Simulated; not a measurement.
Og, configuration [Rn] 5f14 6d10 7p6 6f2 (a chosen configuration; the ground configuration is not known). All-electron calculation, Dirac Kohn-Sham, OLYP, spin-unpolarised, spherical densities, finite nucleus; open shells are shared between the two j in proportion to 2j + 1; Fermi nuclear charge, rms radius 6.14 fm (estimated from 0.836 A^(1/3) + 0.57 fm). Program: a radial shooting solver on a logarithmic mesh with Libxc functionals.

Unscreened Slater integrals over Kohn-Sham orbitals (eV). Large and small components are both included.

integral,value
"F0(6f7/2,6f7/2)",2.5343
"F2(6f7/2,6f7/2)",0.97627
"F4(6f7/2,6f7/2)",0.58770
"F6(6f7/2,6f7/2)",0.41621
"F0(6f7/2,6f5/2)",2.9488
"F2(6f7/2,6f5/2)",1.0785
"F4(6f7/2,6f5/2)",0.63875
"G2(6f7/2,6f5/2)",1.0677
"G4(6f7/2,6f5/2)",0.63618
"G6(6f7/2,6f5/2)",0.44856
"F0(6f7/2,7p3/2)",3.9742
"F2(6f7/2,7p3/2)",1.2082
"G2(6f7/2,7p3/2)",0.91480
"G4(6f7/2,7p3/2)",0.61396
"F0(6f7/2,7p1/2)",4.1613
"G4(6f7/2,7p1/2)",0.55711
"F0(6f5/2,6f5/2)",3.5884
"F2(6f5/2,6f5/2)",1.3498
"F4(6f5/2,6f5/2)",0.80228
"F0(6f5/2,7p3/2)",5.3137
"F2(6f5/2,7p3/2)",2.0329
"G2(6f5/2,7p3/2)",1.6479
"G4(6f5/2,7p3/2)",1.1139
"F0(6f5/2,7p1/2)",5.6908
"G2(6f5/2,7p1/2)",1.6068
"F0(7p3/2,7p3/2)",9.5039
"F2(7p3/2,7p3/2)",5.2504
"F0(7p3/2,7p1/2)",10.582
"G2(7p3/2,7p1/2)",4.5800
"F0(7p1/2,7p1/2)",12.431

Time and hardware: the calculation behind this took 0.72 s on one thread (processor not recorded).
